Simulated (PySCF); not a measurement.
Structure problem from calculated spectra and properties.

Formula: C6H10F2O.

| Item | Value |
| --- | --- |
| XPS | C1s 290.8, C1s 291.1, C1s 292.3, C1s 292.4, C1s 292.9, C1s 293.2, O1s 538.5, F1s 692.1, F1s 692.3 eV [ΔSCF SCAN, pcX-2 on the ionised atom, pcseg-1 elsewhere, spin-free X2C] |
| 13C NMR | chemical shifts (computed TMS as zero) by class: 95.1 (1 C), 91.3 (1 C), 79.8 (1 C), 66.8 (1 C), 42.5 (1 C), 39.5 (1 C) ppm [GIAO PBE/pcSseg-1] |
| UV, first state | lowest singlet excitation: 7.39 eV (168 nm, f = 0.004) [TDDFT CAM-B3LYP/def2-SVPD] |
| Rotational structure | rotational constants A, B, C: 2.217, 1.455, 1.095 GHz [PBE0-D3(BJ)/def2-SVP] |
| 1H NMR | chemical shifts (computed TMS as zero) by class: 5.03 (1 H), 4.82 (1 H), 4.06 (1 H), 3.88 (1 H), 3.85 (1 H), 3.26 (1 H), 2.52 (1 H), 2.05 (1 H), 1.86 (1 H), 1.83 (1 H) ppm [GIAO PBE/pcSseg-1] |
| NMR, other nuclei | isotropic shieldings of nuclei other than C and H, by class: 280 (1 O), 350 (1 F), 366 (1 F) ppm [GIAO PBE/pcSseg-1] |
| Valence photoelectron | vertical ionisation energy: 9.99 eV [ΔSCF CAM-B3LYP/def2-SVPD] |
| Dipole | 1.61 D [CAM-B3LYP/def2-SVPD] |

The electronic properties come from PySCF, for the isolated species, density fitting. Levels stand in brackets. Isolated species at its PBE0-D3(BJ)/def2-SVP geometry (one conformer only). Each NMR value is the plain mean over a class of atoms that symmetry, rotation or inversion makes alike.

Question: Give a SMILES that accounts for the data.

Answer: Numbering: `[F:1][C@@H:2]1[CH2:3][CH2:4][O:5][CH2:6][C@@H:7]([F:8])[CH2:9]1`. Its formula, C6H10F2O, gives 1 degree of unsaturation: 1 ring and 0 π bonds in the structure found. 6 carbons fall into 6 classes; from least to most shielded: sp3 C–F carbon [C7] (95.1 ppm), sp3 C–F carbon [C2] (91.3 ppm), ring sp3 carbon bound to oxygen [C6] (79.8 ppm), ring sp3 carbon bound to oxygen [C4] (66.8 ppm), ring CH2 carbon [C3] (42.5 ppm), ring CH2 carbon [C9] (39.5 ppm). Hydrogen classes from least to most shielded: 1 H on an sp3 C–F carbon, C2 (5.03 ppm), 1 H on an sp3 C–F carbon, C7 (4.82 ppm), 1 H on an sp3 carbon bound to oxygen, C6 (4.06 ppm), 1 H on an sp3 carbon bound to oxygen, C4 (3.88 ppm), 1 H on an sp3 carbon bound to oxygen, C6 (3.85 ppm), 1 H on an sp3 carbon bound to oxygen, C4 (3.26 ppm), 1 H on a ring CH2 carbon, C9 (2.52 ppm), 1 H on a ring CH2 carbon, C3 (2.05 ppm), 1 H on a ring CH2 carbon, C9 (1.86 ppm), 1 H on a ring CH2 carbon, C3 (1.83 ppm). The other shieldings belong to: 280 ppm, cyclic ether oxygen [O5]; 350 ppm, alkyl fluorine [F8]; 366 ppm, alkyl fluorine [F1]. The core levels belong to: C1s 290.8 eV, ring CH2 carbon [C3]; C1s 291.1 eV, ring CH2 carbon [C9]; C1s 292.3 eV, sp3 carbon bound to oxygen [C4]; C1s 292.4 eV, sp3 carbon bound to oxygen [C6]; C1s 292.9 eV, sp3 C–F carbon [C2]; C1s 293.2 eV, sp3 C–F carbon [C7]; O1s 538.5 eV, cyclic ether oxygen [O5]; F1s 692.1 eV, alkyl fluorine [F1]; F1s 692.3 eV, alkyl fluorine [F8]. The first electron is taken from the HOMO, whose largest Löwdin shares are 0.53 on the cyclic ether oxygen, 0.09 on an sp3 carbon bound to oxygen, 0.08 on an sp3 carbon bound to oxygen and 0.08 on a ring CH2 carbon. The optimised geometry has point group C1 and is an asymmetric top. Structure: `F[C@@H]1CCOC[C@@H](F)C1`. Computed isomers that give other values at the same levels: `F[C@@H]1CCCOC[C@H]1F` (smallest rotational constant: 0.991 GHz; this holds for the one conformer computed). The assignments are read from this structure; whether some other isomer fits the data as well wasn't checked. The mirror image fits equally.

Cost: 5 timed runs behind this (inputs of 19 atoms) took 85 s to 6.3 min of wall time each (median 4.3 min), on one thread (processor not recorded). For example: PBE/pcSseg-1 NMR shielding, 85 s; PBE0-D3(BJ)/def2-SVP geometry optimisation (2 runs), 3.7 to 4.3 min each; TDDFT CAM-B3LYP/def2-SVPD, 6.3 min. This isn't a like-for-like benchmark.
